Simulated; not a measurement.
Computed with frozen-core CCSD(T)/cc-pVTZ // CAM-B3LYP-D3(BJ)/def2-TZVP run with an electronic-structure code. The geometry is that of the parent before the electron was removed.

Input:
```yaml
crystal:
  periodic: [false, false, false]
  atoms:
    - { symbol: C, position_ang: [-1.1703, 0.084228, 0.228754] }
    - { symbol: C, position_ang: [-0.149048, -0.76825, -0.317176] }
    - { symbol: B, position_ang: [0.343881, 0.570434, 0.197406] }
    - { symbol: B, position_ang: [1.186994, -0.758017, -0.531052] }
    - { symbol: H, position_ang: [-1.608188, -0.183356, 1.185488] }
    - { symbol: H, position_ang: [-1.876348, 0.545943, -0.454627] }
    - { symbol: H, position_ang: [0.978906, 1.507653, 0.510208] }
    - { symbol: H, position_ang: [2.294104, -0.998635, -0.819] }
basis:
  gaussian: { orbitals: cc-pVTZ }
correlation:
  method: ccsd_t
total_charge: 1
magnetization:
  spin_polarized: true
  initial_magnetization: 1
```

Output:

```
Functional definition: HF
1001 factors; integrals over basis functions are off by at most 1.2e-3 eV
mean field evaluation 1: about -3452.9239 eV, gradient 2.8e1 eV
mean field evaluation 2: about -3452.9249 eV, gradient 2.8e1 eV
mean field evaluation 4: about -3457.3649 eV, gradient 3.0e0 eV
mean field evaluation 8: about -3457.5197 eV, gradient 2.4e-1 eV
mean field evaluation 16: about -3456.5039 eV, gradient 1.3e1 eV
mean field evaluation 32: about -3457.1101 eV, gradient 1.0e-3 eV
mean field evaluation 64: about -3454.5434 eV, gradient 1.8e0 eV
mean field evaluation 96: about -3454.5358 eV, gradient 5.3e-1 eV
mean field evaluation 128: about -3457.1101 eV, gradient 1.5e-3 eV
mean field -3457.52160057 eV, -127.0615752285 hartree, gradient 2.9e-6 eV, S^2 0.759715; 7 other end points of the search recorded, 0 dependent functions left out
determinant -3457.52160057 eV, -127.0615752285 hartree, with singles and doubles -3471.36491335 eV, -127.5703075900 hartree
determinant -3457.11013169 eV, -127.0464540262 hartree, with singles and doubles -3471.19691981 eV, -127.5641339411 hartree
determinant -3454.53952907 eV, -126.9519861222 hartree, with singles and doubles -3468.76611187 eV, -127.4748033970 hartree
determinant -3457.52160057 eV, -127.0615752285 hartree, with singles and doubles -3471.15259358 eV, -127.5625049823 hartree
determinant -3457.11013169 eV, -127.0464540262 hartree, with singles and doubles -3470.98282082 eV, -127.5562659486 hartree
4 core orbitals not correlated
reference -3457.52160057 eV, -127.0615752285 hartree; 9, 8 occupied and 163, 164 virtual orbitals, 1001 factors
second order -12.63452849 eV of doubles, -0.00000000 eV of singles
cycle   1  -13.63099375 eV  change   -7.4e-7 eV  update   2.8e-6
perturbative correction -0.63820029 eV, -0.0234534279 hartree
Total energy: -3471.79079460 eV, -127.5859584374 hartree
```

Cost: very roughly 13 core-minutes.
